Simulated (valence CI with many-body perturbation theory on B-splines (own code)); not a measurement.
Valence orbitals of Sg LXXXVI

Calculated by configuration interaction combined with many-body perturbation theory (CI+MBPT): three valence electrons over a frozen Dirac-Fock core [Ar], radial functions for each j: 9 s, 9 p, 10 d, 8 f, 5 g, 3 h, 1 i, with the one-electron correlation potential Σ1, the two-electron term Σ2, the three-electron term Σ3, Breit, model QED; selected CI, second order for the rest (own B-spline code, finite nucleus).

The last digits are not significant, and no measured levels were compared; by estimate large intervals hold to a few tenths of a per cent, small ones and those within an open d or f shell to about a per cent. The list stops below the first excitations out of the core. Only levels of the ground parity were solved; by the run's estimate the other parity begins above the list, which can be wrong where configurations are misplaced.

These are the spectroscopic orbitals of the CI (the correlating ones are not listed), shaped by the core and the other valence electrons. h is the expectation value of the core's Dirac-Fock operator, without the valence repulsion; Σ1 is computed up to l = 3 at one energy for each symmetry, that of its lowest orbital but kept below the first core excitation, so for empty shells it is not the orbital's own correlation shift; Breit and QED include the response of the core.

| Orbital | h (hartree) | Σ1 (cm⁻¹) | Breit (cm⁻¹) | QED (cm⁻¹) | ⟨r⟩ (bohr) |
| --- | --- | --- | --- | --- | --- |
| 4s1/2 | -304.82 | -10650 | 75875 | 58933 | 0.2186 |
| 5s1/2 | -186.32 | -3971 | 35388 | 28530 | 0.3582 |
| 6s1/2 | -125.51 | -1973 | 19026 | 15830 | 0.5329 |
| 4p1/2 | -299.09 | -12771 | 120505 | 12526 | 0.2118 |
| 5p1/2 | -183.5 | -4682 | 57483 | 6118 | 0.3528 |
| 6p1/2 | -123.92 | -2337 | 30639 | 3412 | 0.5288 |
| 4p3/2 | -268.43 | -10159 | 52415 | 13197 | 0.2381 |
| 5p3/2 | -168.49 | -4019 | 26093 | 6663 | 0.3856 |
| 6p3/2 | -115.49 | -2059 | 17374 | 3796 | 0.5685 |
| 3d3/2 | -477.99 | -24899 | 125645 | -5328 | 0.1046 |
| 4d3/2 | -261.29 | -12869 | 49360 | -1073 | 0.2209 |
| 5d3/2 | -165.03 | -5078 | 24478 | -377 | 0.3711 |
| 3d5/2 | -462.78 | -17982 | 68072 | 1804 | 0.1099 |
| 4d5/2 | -255.21 | -11081 | 27066 | 1522 | 0.2274 |
| 5d5/2 | -161.95 | -4240 | 13394 | 902 | 0.3791 |
| 4f5/2 | -249.27 | -31018 | 10337 | -1946 | 0.1981 |
| 5f5/2 | -159.2 | -11701 | 4562 | -914 | 0.3517 |
| 4f7/2 | -246.88 | -20411 | 2878 | -484 | 0.2013 |
| 5f7/2 | -157.93 | -7855 | 1562 | -171 | 0.3555 |
| 5g7/2 | -156.37 |  | 1040 | -343 | 0.3139 |
| 5g9/2 | -155.72 |  | 107 | 45.3 | 0.3160 |

Among the shells of the start configuration 3d3, Σ1 is largest in size for 3d3/2, where it is 0.024 % of h.

Lowest root of each symmetry, sizes in configuration state functions:

```json
{"J": "1/2", "Parity": "even", "Roots": "1", "Reference": "43", "Variational": "2905", "Second order": "1311", "Change by selected CI (cm⁻¹)": "-8273", "Change by second order (cm⁻¹)": "-1"}
{"J": "3/2", "Parity": "even", "Roots": "2", "Reference": "71", "Variational": "5013", "Second order": "2549", "Change by selected CI (cm⁻¹)": "-8859", "Change by second order (cm⁻¹)": "-1"}
{"J": "5/2", "Parity": "even", "Roots": "2", "Reference": "79", "Variational": "6087", "Second order": "3350", "Change by selected CI (cm⁻¹)": "-6409", "Change by second order (cm⁻¹)": "-2"}
{"J": "7/2", "Parity": "even", "Roots": "1", "Reference": "66", "Variational": "5951", "Second order": "3724", "Change by selected CI (cm⁻¹)": "-7418", "Change by second order (cm⁻¹)": "-3"}
{"J": "9/2", "Parity": "even", "Roots": "1", "Reference": "49", "Variational": "5281", "Second order": "3378", "Change by selected CI (cm⁻¹)": "-7004", "Change by second order (cm⁻¹)": "-2"}
```

Run time: the run behind this took 29 s of wall time on one thread of Intel Xeon Platinum 8488C (Sapphire Rapids). The host was shared with other jobs, which can slow a run.
